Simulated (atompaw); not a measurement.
# Varying the PAW (atompaw) potential for curium (Cm)

Base potential:

atompaw 4.2.0.5 input, output lines left out:

```
Cm 96
GGA-PBE scalarrelativistic loggrid 2001 logderivrange -6 5 276
7 7 6 5 0 0
7 1 0
6 2 1
5 3 7
0 0 0
c
c
c
c
c
v
v
c
c
c
c
v
v
c
c
c
v
c
v
3
2.90 2.20 2.15 2.65
n
n
y
0.65
n
y
4.65
n
custom polynom2 7 10 vanderbiltortho sinc
bessel
1.65
2.70
2.35
2.55
2.90
2.90
2.90
2.90
```

Cutoffs, loose and tight: the cutoffs (Ry, on a coarse ladder) from which the occupation-weighted sum of valence levels, in a spherical-Bessel basis at the reference potential, stays within 10 and 1 mRy of its value at 400 Ry. They see the waves, projectors and local potential, not the compensation charge or the core. A dash means not determined.

```tsv
change	outcome	cutoff, loose	cutoff, tight	bound ghosts
base	generated	30 Ry	55 Ry	none
wave 5f (bound): rc 2.90 bohr becomes 5f (bound): rc 1.66 bohr	generated	230 Ry	over 300 Ry	none
wave 5f (bound): rc 2.90 bohr becomes 5f (bound): rc 1.84 bohr	generated	120 Ry	300 Ry	none
wave 5f (bound): rc 2.90 bohr becomes 5f (bound): rc 2.02 bohr	generated	35 Ry	140 Ry	none
wave 5f (bound): rc 2.90 bohr becomes 5f (bound): rc 2.20 bohr	generated	25 Ry	100 Ry	none
wave 5f (bound): rc 2.90 bohr becomes 5f (bound): rc 2.34 bohr	generated	35 Ry	90 Ry	none
wave 5f (bound): rc 2.90 bohr becomes 5f (bound): rc 2.50 bohr	generated	40 Ry	80 Ry	none
wave 5f (bound): rc 2.90 bohr becomes 5f (bound): rc 2.68 bohr	generated	35 Ry	70 Ry	none
wave 5f (bound): rc 2.90 bohr becomes 5f (bound): rc 2.84 bohr	generated	30 Ry	60 Ry	none
```

Q: What comes out with this change to the base: wave 5f (bound): rc 2.90 bohr becomes 5f (bound): rc 1.54 bohr?

A: outcome: generated; cutoff, loose: over 300 Ry; cutoff, tight: over 300 Ry; bound ghosts: none.

Time and hardware: 10 timed runs behind this took 13 to 14 s of wall time each (median 13 s), on one thread (processor not recorded).
